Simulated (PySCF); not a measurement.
Rh(C5H4BH2)(CO)2, `B[c-]12->[Rh+]345(<-[C-]#[O+])(<-[C-]#[O+])<-[cH]([cH]->3[cH]->41)[cH]->52` (singlet state). Method: PBE0-D3(BJ)/def2-SVP geometry optimisation, gas phase, def2 core potentials past Kr (PySCF).

```
atom  x, y, z in Å
Rh1   -0.0011    0.3217   -0.8463
C2    -0.0065   -0.7998    1.0891
B3    -0.0189   -2.2642    0.6669
C4    -1.1387    0.0908    1.0340
C5    -0.6938    1.4507    1.0581
C6     0.7176    1.4389    1.0546
C7     1.1402    0.0716    1.0302
H8     1.0251   -2.8542    0.5076
H9    -1.0728   -2.8368    0.5096
H10   -2.1800   -0.2317    1.0252
H11   -1.3290    2.3354    1.0578
H12    1.3664    2.3137    1.0507
H13    2.1758   -0.2680    1.0172
C14    1.3198    0.3120   -2.1529
O15    2.1407    0.3007   -2.9487
C16   -1.3253    0.3148   -2.1496
O17   -2.1482    0.3038   -2.9433
```

Problem. Where is the centre of mass (commonest isotopes), and what is the radius of gyration?

Solution. Mass 235.952 u; centre at (-0.001, 0.215, -0.666) Å; Rg = √(Σ m r²/M) = 1.874 Å. As Ia + Ib + Ic = 2 Σ m r², the three principal moments sum to 1656.7 u·Å².

Problem. What is the longest distance between nuclei?

Solution. H10···O15 and H13···O17, 5.894 Å down to 5.891 Å.

Problem. How far apart are these pairs, which share no bond: Rh1···H9, C2···H8, C4···O17, C5···H8, C6···C16, H8···O15, H9···H13?

Solution. Rh1···H9 3.600 Å (3 bonds apart); C2···H8 2.371 Å (2 bonds apart); C4···O17 4.109 Å (3 bonds apart); C5···H8 4.668 Å (4 bonds apart); C6···C16 3.963 Å (2 bonds apart); H8···O15 4.811 Å (5 bonds apart); H9···H13 4.173 Å (4 bonds apart).

Problem. What is the repulsion energy of the bare nuclei, Σ ZA·ZB/RAB?

Solution. 1086.35 Eh over 136 pairs, with full nuclear charges and distances in bohr; the largest single term is 76.90 Eh (Rh1 with C14, or a pair equal to it).

Problem. How far are the heavy atoms from their best plane (unweighted least squares)?

Solution. 0.956 Å rms; Rh1 0.15, C2 0.80, B3 2.30, C4 0.09, C5 1.44, C6 1.42, C7 0.06, C14 0.01, O15 0.07, C16 0.03, O17 0.04 Å (magnitudes).

Problem. Write the matrix of distances between heavy atoms (Å, lower triangle).

Solution. 
```
Rh1   0.000
C2    2.237  0.000
B3    2.996  1.524  0.000
C4    2.210  1.442  2.633  0.000
C5    2.320  2.353  3.796  1.431  0.000
C6    2.319  2.353  3.795  2.294  1.411  0.000
C7    2.211  1.441  2.633  2.279  2.295  1.431  0.000
C14   1.858  3.675  4.047  4.031  3.957  3.453  3.197  0.000
O15   3.001  4.704  4.931  5.163  5.041  4.399  4.109  1.143  0.000
C16   1.858  3.670  4.036  3.197  3.461  3.963  4.031  2.645  3.557  0.000
O17   3.001  4.697  4.915  4.109  4.409  5.048  5.163  3.557  4.289  1.143  0.000
```

The point group is Cs within 0.08 Å; differences among equivalent distances and angles are scatter left by the optimiser. No PBE0-D3(BJ)/def2-SVP frequencies stand behind this structure, so it isn't proved a minimum.

The run took 4.3 min wall on one thread, AMD EPYC 9R45 (x86_64), no GPU, shared host with 96 logical CPUs at a one-minute load of 44, and the process peaked at 0.99 GiB of memory. These figures are those of the optimisation.
